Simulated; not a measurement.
A set of 12 reactions (redistribution), with CCSD(T)/CBS values in kJ/mol:

| reaction | ΔE |
| --- | --- |
| `N[SiH2][GeH2][NH2]` + `BCOCO` → `N[SiH2]OCO` + `B[CH2][GeH2][NH2]` | -198.0 |
| `B[NH][Al]([CH3])[CH3]` + `[GeH3][SnH3]` → `[CH3][Al]([CH3])[SnH3]` + `B[NH][GeH3]` | 86.8 |
| `C[SiH](F)N[SiH3]` + `[Br][Al]([Br])[Br]` → `F[SiH](Br)N[SiH3]` + `[CH3][Al]([Br])[Br]` | 51.9 |
| `C[NH][In]([CH3])[F]` + `O[AsH]O` → `[CH3][In]([OH])[F]` + `CN[AsH]O` | -16.8 |
| `[NH2][In]([F])[SH]` + `C[O][K]` → `C[O][In]([NH2])[F]` + `[SH][K]` | 9.4 |
| `C[SiH](F)N[SiH3]` + `CO[SiH]([SiH3])S` → `C[SiH](S)N[SiH3]` + `CO[SiH](F)[SiH3]` | 13.0 |
| `[BH2][GeH2][O][SiH2]F` + `CO[CH2][AlH][OH]` → `[OH][AlH][CH2]O[SiH2]F` + `[BH2][GeH2][O]C` | 28.0 |
| `O=CB(F)[SiH3]` + `[GeH3][NH][GeH3]` → `O=CB[SiH3]` + `[F][GeH2][NH][GeH3]` | 47.5 |
| `Cl[CH2][AlH][Cl]` + `COB(O)S` → `C[O][AlH][CH2]Cl` + `OB(S)Cl` | 79.3 |
| `FC[SiH2][ZnH]` + `O[SiH2][SiH2][SnH3]` → `O[SiH2][SiH2][ZnH]` + `FC[SiH2][SnH3]` | 2.1 |
| `N[CH2][GaH][OH]` + `O[SiH2][GeH3]` → `[OH][GaH][OH]` + `NC[SiH2][GeH3]` | -2.7 |
| `C=C[Si](C)(F)Cl` + `N#[C][In]([F])[F]` → `C[Si](F)(Cl)C#N` + `C=[CH][In]([F])[F]` | -8.5 |

Calculated with an electronic-structure code (gas phase, PBE0-D4/def2-TZVP geometries, no zero-point term in ΔE). CCSD(T)/CBS adds triple-zeta CCSD(T) − MP2 to the extrapolated MP2 energy (def2 sets, frozen cores). This one scheme is used for every species. Functionals use def2-TZVPP. B3LYP here is the variant with VWN-RPA as its local correlation; programs differ in this. Elements past krypton have def2 core potentials. For As, Br, Ga, Ge, In, K, Sn outer-core shells are correlated without core-valence functions, which leaves a few kJ/mol of doubt a bond. Scalar relativity is left out up to krypton. Each species was taken in one conformer, which may not be the lowest. Close contacts that the SMILES don't draw, and that count in the energies: Al···Cl 2.46 Å in `Cl[CH2][AlH][Cl]`; Cl···Al 2.55 Å in `C[O][AlH][CH2]Cl`.

Problem. Give the mean, mean absolute and largest difference (level minus CCSD(T)/CBS, kJ/mol) for: PBE-D4, r2SCAN-D4, B3LYP-D4, ωB97M-V, PBE, PBE0, B3LYP, HF/def2-TZVPP, CCSD/def2-TZVPP, CCSD(T)/def2-TZVPP, SCS-MP2/def2-QZVPP, HF/CBS(def2), MP2/CBS(def2), CCSD/CBS(def2). (An estimate is asked.)

Solution. The calculation gave: 
```
             level  mean  mean absolute  largest
            PBE-D4   0.2            6.3     28.2
         r2SCAN-D4   0.2            3.7    -12.5
          B3LYP-D4   1.4            3.6     14.5
           ωB97M-V   1.3            2.2      5.4
               PBE   0.2            7.1     29.5
              PBE0   1.6            3.7     20.3
             B3LYP   1.4            4.8     16.8
     HF/def2-TZVPP   3.0            5.8     14.6
   CCSD/def2-TZVPP   0.6            2.1      6.5
CCSD(T)/def2-TZVPP  -0.2            1.6     -3.8
SCS-MP2/def2-QZVPP  -1.3            1.7     -7.9
      HF/CBS(def2)   2.8            5.7     12.5
     MP2/CBS(def2)  -1.8            3.1    -14.1
    CCSD/CBS(def2)   0.8            1.0      4.2
```

The largest T1 diagnostic in the set is 0.021, for `O=CB[SiH3]` (customary mark 0.02).

CCSD(T)/CBS is a level of theory with its own doubt, and the functionals carry their triple-zeta basis error, so these figures describe this set and don't rank the functionals.

Wall-clock times of runs on species here (3 to 14 atoms): PBE-D4/def2-TZVPP single point (47 runs), 1 to 14 s each on 2 to 4 threads, plus one NVIDIA H100 GPU for 3 of the runs; B3LYP-D4/def2-TZVPP single point (47 runs), 1.4 to 20 s each on 2 to 4 threads, plus one NVIDIA H100 GPU for 3 of the runs; B97M-V/def2-TZVPP single point (27 runs), 3 to 26 s each on 2 to 4 threads; MP2/def2-QZVPP single point (42 runs), 3.7 to 96 s each on 2 to 4 threads, plus one NVIDIA H100 GPU for 7 of the runs; PBE0-D4/def2-TZVP relaxation (47 runs), 7.5 s to 7.2 min each on 2 to 4 threads, plus one NVIDIA H100 GPU for 8 of the runs; PBE0-D4/def2-TZVP vibrational analysis (27 runs), 9.5 s to 10 min each on 2 to 4 threads, plus one NVIDIA H100 GPU for 4 of the runs. They ran on various AMD EPYC, Arm Neoverse and Intel Xeon processors (where recorded). Some hosts and some GPUs were shared, so the times are rough. The program was a development build.
